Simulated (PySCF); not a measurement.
GaCl₃, SMILES [Cl][Ga]([Cl])[Cl]. Heavy atoms are numbered as in [Ga:1]([Cl:2])([Cl:3])[Cl:4].

Coordinates come from a B3LYP-D3(BJ)/def2-SVP optimisation. The isomer is the one that the SMILES or the coordinates give; other isomers of the formula were not compared.

Computed with r2SCAN/def2-TZVPD in PySCF.

Mulliken values depend strongly on the basis, most of all with diffuse functions as here. Atomic charges (e), one atom of each kind:

| atom | IAO | meta-Löwdin | Mulliken |
|---|---|---|---|
| Ga1 | [?] | 0.74 | 0.77 |
| Cl2 | [?] | -0.25 | -0.26 |

Task: Fill in the missing entries. (Estimate from the structure and the level; the computed values follow.)

Result: 
- Ga1, IAO: 0.80
- Cl2, IAO: -0.27
